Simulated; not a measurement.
Species: Rn4+. Configuration: [Hg] 6p2.

All-electron calculation, scalar-relativistic Kohn-Sham, PBEsol, spin-polarised, spherical densities, point nucleus; open shells are filled with parallel spins first (spin-orbit coupling, left out, can overturn this in heavy ions). Program: a radial shooting solver on a logarithmic mesh with Libxc functionals.

Energy parts (eV):
total: -640742.30
kinetic: 735340.33
electron-nucleus: -1604793.77
Hartree: 239926.40
exchange-correlation: -11215.26

Orbitals (lengths in bohr, moments of r in powers of bohr; <r^-3> diverges for s and p1/2; r(max) is where P^2 peaks):
| orbital | occ. | eigenvalue (eV) | <r> | r(max) | <r^-3> |
|---|---|---|---|---|---|
| 1s up | 1 | -98664.37 | 0.01503 | 0.009118 | - |
| 1s down | 1 | -98664.31 | 0.01503 | 0.009118 | - |
| 2s up | 1 | -18002.63 | 0.06323 | 0.05340 | - |
| 2s down | 1 | -18002.60 | 0.06323 | 0.05340 | - |
| 2p up | 3 | -15267.15 | 0.05801 | 0.04491 | 35850 |
| 2p down | 3 | -15267.10 | 0.05801 | 0.04491 | 35850 |
| 3s up | 1 | -4448.184 | 0.1631 | 0.1507 | - |
| 3s down | 1 | -4448.146 | 0.1631 | 0.1507 | - |
| 3p up | 3 | -3675.094 | 0.1660 | 0.1519 | 8471 |
| 3p down | 3 | -3675.052 | 0.1660 | 0.1519 | 8471 |
| 3d up | 5 | -2935.882 | 0.1506 | 0.1239 | 994.8 |
| 3d down | 5 | -2935.844 | 0.1506 | 0.1239 | 994.8 |
| 4s up | 1 | -1093.529 | 0.3566 | 0.3374 | - |
| 4s down | 1 | -1093.468 | 0.3566 | 0.3374 | - |
| 4p up | 3 | -840.5001 | 0.3818 | 0.3578 | 2143 |
| 4p down | 3 | -840.4346 | 0.3818 | 0.3578 | 2143 |
| 4d up | 5 | -563.0848 | 0.3988 | 0.3622 | 225.5 |
| 4d down | 5 | -563.0119 | 0.3988 | 0.3622 | 225.5 |
| 4f up | 7 | -260.6495 | 0.4071 | 0.3206 | 48.01 |
| 4f down | 7 | -260.5698 | 0.4070 | 0.3205 | 48.02 |
| 5s up | 1 | -245.3269 | 0.7680 | 0.7190 | - |
| 5s down | 1 | -245.1585 | 0.7680 | 0.7191 | - |
| 5p up | 3 | -171.3155 | 0.8696 | 0.8001 | 448.6 |
| 5p down | 3 | -171.1367 | 0.8689 | 0.8003 | 448.9 |
| 5d up | 5 | -89.5587 | 1.068 | 0.9337 | 34.97 |
| 5d down | 5 | -89.1720 | 1.062 | 0.9329 | 35.30 |
| 6s up | 1 | -62.7928 | 1.746 | 1.607 | - |
| 6s down | 1 | -61.0396 | 1.733 | 1.592 | - |
| 6p up | 2 | -45.6602 | 2.080 | 1.907 | 72.68 |
| 6p down | 0 | -43.6118 | 2.082 | 1.893 | 73.70 |

The highest occupied level is 6p up at -45.660 eV. For comparison, the ionisation energy in NIST's Atomic Spectra Database is 53 eV (theoretical). In exact Kohn-Sham theory the highest level is minus the ionisation energy, but local and semilocal functionals leave it too shallow, through self-interaction and a potential that decays too fast; potentials with the right tail come closer. The density falls to 0.001 e/bohr^3 at r = 3.54 bohr. Spin moment in Bohr magnetons: 2.

Timing: the calculation behind this took 0.31 s of wall time on one thread (processor not recorded).
